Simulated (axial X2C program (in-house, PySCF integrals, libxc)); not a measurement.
# Which molecule has these constants?

All values come from calculations with an axial X2C code built on PySCF integrals, spin-free (one-electron X2C) or two-component (2c: spin–orbit coupling with atomic mean-field Coulomb and Gaunt terms, which also bring small scalar terms), in Dyall basis sets with cores contracted in-house; open shells are unrestricted.

A two-component PBE0 calculation in a Dyall 3-zeta basis gave Re = 3.717 Å, ωe = 180.6 cm⁻¹, De = 0.59 eV, dipole magnitude 4.03 D, Ω = 0.

**Question.** Which molecule is it?
A. LiFr
B. FrO
C. FrN
D. FrC
E. FrB

**Answer.** A. The others have FrO 2.334 Å and 352.7 cm⁻¹ (Ω = 1/2); FrB 3.131 Å and 230.4 cm⁻¹ (Ω = 2); FrC 2.767 Å and 303.4 cm⁻¹ (Ω = 3/2); FrN 2.777 Å and 261.6 cm⁻¹ (Ω = 1).

Each entry is the lowest single determinant of a limited PBE0 search at one distance. De goes to single-determinant-based atoms at the same level (for ions the charge split of lowest energy) and is withheld (n/a) where an atom does not fit its ground term or J level. Main or longest-lived isotopes. One determinant is a doubtful description, or other states lie close, for FrO, FrB, FrC, FrN; these need not be ground states, and all values refer to the states named. Some open-shell Ω = 0 determinants are out of reach, so the Ω given for FrB, FrN need not be the lowest component. With several unpaired electrons the Ω given is that of one determinant, not necessarily of the lowest component. Some light 2c atoms are not at their ground J level, so De misses part of their lowering (0.04 eV or less). The functionals have no current term, which raises determinants with orbital currents. Where the atoms have a lower orbital projection than the molecule, De at mean-field level may be about a tenth of an eV too small.

Run times: 5 timed runs behind this (inputs of 2 atoms) needed 5.3 to 14 s of wall time each (median 9 s), on one thread of Arm Neoverse V1 or Arm Neoverse V2. The hosts were shared with other jobs.
